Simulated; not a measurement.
Question: Species: Ac2+. Configuration: [Rn] 7s1. Method: non-relativistic Kohn-Sham, exchange-only B88, spin-polarised, spherical densities, point nucleus; open shells are filled with parallel spins first (spin-orbit coupling, left out, can overturn this in heavy ions); relativity is left out, which matters for an element this heavy; computed with a radial shooting solver on a logarithmic mesh with Libxc functionals. Some entries of the table are withheld. Estimate them.

| orbital | occ. | eigenvalue (eV) | <r^2> (bohr^2) | r(max) (bohr) |
|---|---|---|---|---|
| 1s up | 1 | -93770.02 | 0.0003858 | 0.01128 |
| 1s down | 1 | -93770.02 | 0.0003858 | 0.01128 |
| 2s up | 1 | -16147.88 | 0.005941 | 0.06111 |
| 2s down | 1 | -16147.88 | 0.005941 | 0.06111 |
| 2p up | 3 | -15603.79 | 0.004366 | 0.04731 |
| 2p down | 3 | -15603.79 | 0.004366 | 0.04731 |
| 3s up | 1 | -4023.389 | 0.03601 | 0.1656 |
| 3s down | 1 | -4023.384 | 0.03601 | 0.1656 |
| 3p up | 3 | -3759.345 | 0.03291 | 0.1552 |
| 3p down | 3 | -3759.340 | 0.03291 | 0.1552 |
| 3d up | 5 | -3265.954 | 0.02499 | 0.1212 |
| 3d down | 5 | -3265.951 | 0.02499 | 0.1212 |
| 4s up | 1 | -997.6863 | 0.1643 | 0.3629 |
| 4s down | 1 | -997.6786 | 0.1643 | 0.3629 |
| 4p up | 3 | -877.5739 | 0.1657 | 0.3600 |
| 4p down | 3 | -877.5661 | 0.1657 | 0.3600 |
| 4d up | 5 | -654.1692 | 0.1664 | 0.3482 |
| 4d down | 5 | -654.1612 | 0.1664 | 0.3482 |
| 4f up | 7 | -346.4161 | 0.1622 | 0.2984 |
| 4f down | 7 | -346.4081 | 0.1622 | 0.2984 |
| 5s up | 1 | -222.6950 | 0.7186 | 0.7574 |
| 5s down | 1 | -222.6757 | 0.7185 | 0.7575 |
| 5p up | 3 | -177.7480 | 0.7933 | 0.7842 |
| 5p down | 3 | -177.7261 | 0.7932 | 0.7843 |
| 5d up | 5 | -100.2941 | 1.027 | 0.8545 |
| 5d down | 5 | -100.2628 | 1.027 | 0.8545 |
| 6s up | 1 | (1) | 3.563 | 1.640 |
| 6s down | 1 | (2) | 3.542 | 1.641 |
| 6p up | 3 | -32.5566 | 4.515 | 1.803 |
| 6p down | 3 | -32.3935 | 4.442 | 1.801 |
| 7s up | 1 | -13.2660 | 18.58 | 3.811 |
| 7s down | 0 | -11.9189 | 18.44 | 3.734 |

Answer: 
(1) 6s up eigenvalue (eV): -44.9807
(2) 6s down eigenvalue (eV): -44.8827

Run time: the calculation behind this took 0.45 s of wall time on one thread (processor not recorded).
